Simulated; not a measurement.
Consider the substitution at a C–Si bond: `O=C[SiH](F)[SiH3]` + `CB(C)O` → `CB(C)OC=O` + `F[SiH2][SiH3]`.

Calculated with an electronic-structure code (gas phase, PBE0-D4/def2-TZVP geometries, no zero-point term in ΔE). CCSD(T)/CBS adds triple-zeta CCSD(T) − MP2 to the extrapolated MP2 energy (def2 sets, frozen cores). Functionals use def2-TZVPP. B3LYP here is the variant with VWN-RPA as its local correlation; programs differ in this. Each species was taken in one conformer, which may not be the lowest.

```csv
level,ΔE (kJ/mol)
r2SCAN-D4,-28.4
B3LYP-D4,-23.5
ωB97X-V,-28.3
B2PLYP,-24.3
PBE,-20.3
MP2/def2-TZVPP,-23.6
SCS-MP2/def2-TZVPP,-23.3
CCSD/def2-TZVPP,-22.8
```

(1) What does CCSD(T)/CBS give? (Best estimate.)

Largest T1 diagnostic among the species: 0.015.

## Answers

(1) The program gave: -18.9 kJ/mol. The listed levels differ from it by -9.5, -4.6, -9.4, -5.4, -1.4, -4.7, -4.4, -3.9 kJ/mol.

In def2-TZVPP, CCSD(T) changes the Hartree–Fock value by +16.2 kJ/mol (the triples alone add +0.4 kJ/mol) and MP2 changes it by +15.0 kJ/mol. From PBE to PBE0 (25 % exact exchange), in def2-TZVPP and without D4, ΔE moves by −4.5 kJ/mol.

CCSD(T)/CBS has its own doubt, a few kJ/mol and more with outer-core shells, so smaller differences from it don't rank the levels.

Wall times of runs on species here (8 to 13 atoms): PBE0-D4/def2-TZVPP single point (4 runs), 1.9 to 3.6 s each; PBE0-D4/def2-TZVP vibrational analysis (3 runs), 40 s to 3.7 min each. They ran on 2 to 4 threads of Arm Neoverse V1 or Intel Xeon Platinum 8488C (where recorded). Some hosts were shared, and the program was a development build.
